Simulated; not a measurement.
**Molecular dynamics of C₂H₆AlFO**

input.yaml

```yaml
crystal:
  periodic: [false, false, false]
  atoms:
    - { symbol: Al, position_ang: [-0.3229, -0.0918, -0.0651] }
    - { symbol: F, position_ang: [1.5877, -0.6148, 0.6591] }
    - { symbol: O, position_ang: [-0.2113, 1.1354, -1.1714] }
    - { symbol: C, position_ang: [1.244, 1.3395, -0.9441] }
    - { symbol: H, position_ang: [1.6964, 0.3484, -0.0828] }
    - { symbol: C, position_ang: [-1.592, -1.2676, 0.8758] }
    - { symbol: H, position_ang: [1.3635, 2.3477, -0.5382] }
    - { symbol: H, position_ang: [1.7243, 1.3046, -1.9254] }
    - { symbol: H, position_ang: [-2.5196, -1.3822, 0.3143] }
    - { symbol: H, position_ang: [-1.8355, -0.8709, 1.8622] }
    - { symbol: H, position_ang: [-1.1346, -2.2483, 1.0156] }
magnetization:
  spin_polarized: true
basis:
  gaussian: { orbitals: "6-31G" }
hamiltonian:
  xc: b3lyp
  dispersion: d4
md:
  timestep: 0.5
  n_steps: 150
  ensemble: nve
  temperature: 1000.0
  initial_velocities: maxwell_boltzmann
  seed: 836808
```

Launched with:

```bash
$ dft run input.yaml --threads 1 --pin off --max-ram 2048MiB --backend cpu --events-out ev --progress --plain --runs-dir out
```

It starts from a rough guess of a transition structure, not a stationary point.

Output, in part (step lines, the closing report, with atoms numbered from 0):

```
md step     0: t =     0.00 fs  T =  1000.0 K  F+E_penalty+E_count = -13530.93874191 eV  E_kin = 1.163340 eV  conserved = -13529.77540192 eV  (26 SCF iters)
[... lines left out ...]
Total energy: -13533.07968623 eV, -497.3315054181 hartree
Atom 0 at     0.163157    -0.318643     0.180004 Å, force    -3.279096     3.242658    -2.005410 eV/Å
Atom 1 at     1.173251    -1.330112     0.825092 Å, force     3.875600    -3.091373     1.947386 eV/Å
Atom 2 at     0.730398     1.125932    -0.705597 Å, force    -0.414070    -1.976202     1.154929 eV/Å
Atom 3 at     0.175338     2.018880    -1.636918 Å, force    -0.377348     0.554211    -0.826514 eV/Å
Atom 4 at     0.107151     2.994010    -1.237274 Å, force    -0.019349     1.486216     1.223371 eV/Å
Atom 5 at    -1.737825    -0.745009     0.552602 Å, force     0.169550     1.272850    -3.938227 eV/Å
Atom 6 at    -0.895397     1.826349    -1.903480 Å, force     0.861016    -0.474994    -0.529280 eV/Å
Atom 7 at     0.886393     2.212938    -2.463675 Å, force    -0.641372    -0.876026    -0.289319 eV/Å
Atom 8 at    -2.049898     0.300916     0.510791 Å, force    -0.967994     0.263279     1.231290 eV/Å
Atom 9 at    -2.214691    -1.422751     1.209404 Å, force     0.059064    -0.236042     1.472883 eV/Å
Atom 10 at    -2.213372    -1.030261    -0.446156 Å, force     0.733999    -0.164579     0.558890 eV/Å
Dipole moment:    -0.549382     0.291317    -0.300345 e Å
```

The steps, from the saved trajectory:

```json
{"time (fs)": "0.0", "T (K)": "1000", "potential energy less start (eV)": "0.000", "conserved less start (meV/atom)": "0.00"}
{"time (fs)": "2.5", "T (K)": "1247", "potential energy less start (eV)": "-0.285", "conserved less start (meV/atom)": "0.25"}
{"time (fs)": "5.0", "T (K)": "2082", "potential energy less start (eV)": "-1.272", "conserved less start (meV/atom)": "-1.30"}
{"time (fs)": "7.5", "T (K)": "1716", "potential energy less start (eV)": "-0.831", "conserved less start (meV/atom)": "0.10"}
{"time (fs)": "10.0", "T (K)": "2199", "potential energy less start (eV)": "-1.398", "conserved less start (meV/atom)": "-0.23"}
{"time (fs)": "12.5", "T (K)": "2049", "potential energy less start (eV)": "-1.218", "conserved less start (meV/atom)": "0.21"}
{"time (fs)": "15.0", "T (K)": "2792", "potential energy less start (eV)": "-2.087", "conserved less start (meV/atom)": "-0.18"}
{"time (fs)": "17.5", "T (K)": "2993", "potential energy less start (eV)": "-2.328", "conserved less start (meV/atom)": "-0.85"}
{"time (fs)": "20.0", "T (K)": "3078", "potential energy less start (eV)": "-2.431", "conserved less start (meV/atom)": "-1.24"}
{"time (fs)": "22.5", "T (K)": "2453", "potential energy less start (eV)": "-1.690", "conserved less start (meV/atom)": "-0.03"}
{"time (fs)": "25.0", "T (K)": "1944", "potential energy less start (eV)": "-1.096", "conserved less start (meV/atom)": "0.17"}
{"time (fs)": "27.5", "T (K)": "2458", "potential energy less start (eV)": "-1.703", "conserved less start (meV/atom)": "-0.58"}
{"time (fs)": "30.0", "T (K)": "2269", "potential energy less start (eV)": "-1.470", "conserved less start (meV/atom)": "0.52"}
{"time (fs)": "32.5", "T (K)": "2691", "potential energy less start (eV)": "-1.973", "conserved less start (meV/atom)": "-0.54"}
{"time (fs)": "35.0", "T (K)": "2277", "potential energy less start (eV)": "-1.484", "conserved less start (meV/atom)": "0.10"}
{"time (fs)": "37.5", "T (K)": "2353", "potential energy less start (eV)": "-1.574", "conserved less start (meV/atom)": "-0.01"}
{"time (fs)": "40.0", "T (K)": "2582", "potential energy less start (eV)": "-1.850", "conserved less start (meV/atom)": "-0.84"}
{"time (fs)": "42.5", "T (K)": "2302", "potential energy less start (eV)": "-1.516", "conserved less start (meV/atom)": "-0.11"}
{"time (fs)": "45.0", "T (K)": "2447", "potential energy less start (eV)": "-1.685", "conserved less start (meV/atom)": "-0.16"}
{"time (fs)": "47.5", "T (K)": "2077", "potential energy less start (eV)": "-1.253", "conserved less start (meV/atom)": "-0.05"}
{"time (fs)": "50.0", "T (K)": "2117", "potential energy less start (eV)": "-1.301", "conserved less start (meV/atom)": "-0.09"}
{"time (fs)": "52.5", "T (K)": "1960", "potential energy less start (eV)": "-1.121", "conserved less start (meV/atom)": "-0.39"}
{"time (fs)": "55.0", "T (K)": "2070", "potential energy less start (eV)": "-1.252", "conserved less start (meV/atom)": "-0.63"}
{"time (fs)": "57.5", "T (K)": "2230", "potential energy less start (eV)": "-1.433", "conserved less start (meV/atom)": "-0.22"}
{"time (fs)": "60.0", "T (K)": "2217", "potential energy less start (eV)": "-1.413", "conserved less start (meV/atom)": "0.19"}
{"time (fs)": "62.5", "T (K)": "3072", "potential energy less start (eV)": "-2.416", "conserved less start (meV/atom)": "-0.58"}
{"time (fs)": "65.0", "T (K)": "3026", "potential energy less start (eV)": "-2.352", "conserved less start (meV/atom)": "0.41"}
{"time (fs)": "67.5", "T (K)": "3415", "potential energy less start (eV)": "-2.816", "conserved less start (meV/atom)": "-0.61"}
{"time (fs)": "70.0", "T (K)": "2816", "potential energy less start (eV)": "-2.114", "conserved less start (meV/atom)": "-0.07"}
{"time (fs)": "72.5", "T (K)": "2450", "potential energy less start (eV)": "-1.685", "conserved less start (meV/atom)": "0.18"}
{"time (fs)": "75.0", "T (K)": "2832", "potential energy less start (eV)": "-2.141", "conserved less start (meV/atom)": "-0.90"}
```

All steps were run. The conserved energy stayed within 1.3 meV per atom of its start (net change -0.9 meV per atom), so the integration is sound. The system heated up, since it started high on the potential surface and ran downhill. A run of 0.075 ps of so small a system gives no equilibrium averages. The orbitals stay closed-shell, which can raise the energy where a bond breaks towards radicals; this wasn't checked here. Limits of this set-up: no polarisation functions.

The step under study would form F2–H5, Al1–C4 and break Al1–F2, C4–H5. These pairs go: F2–H5 1.22 → 4.91 Å, Al1–C4 2.30 → 2.96 Å, Al1–F2 2.11 → 1.57 Å, C4–H5 1.39 → 1.06 Å. In the last frame they stand as before the step (other bonds may differ from the relaxed reactants and products). It ends as one piece, C2H6AlFO. Pairs count as bonded within 1.25 times the sum of covalent radii (0.12 Å more for H–H).

Last frame:

```xyz
11
Properties=species:S:1:pos:R:3
Al 0.163 -0.319 0.180
F 1.173 -1.330 0.825
O 0.730 1.126 -0.706
C 0.175 2.019 -1.637
H 0.107 2.994 -1.237
C -1.738 -0.745 0.553
H -0.895 1.826 -1.903
H 0.886 2.213 -2.464
H -2.050 0.301 0.511
H -2.215 -1.423 1.209
H -2.213 -1.030 -0.446
```

The run took 9.6 min on 1 CPU thread of a shared host.
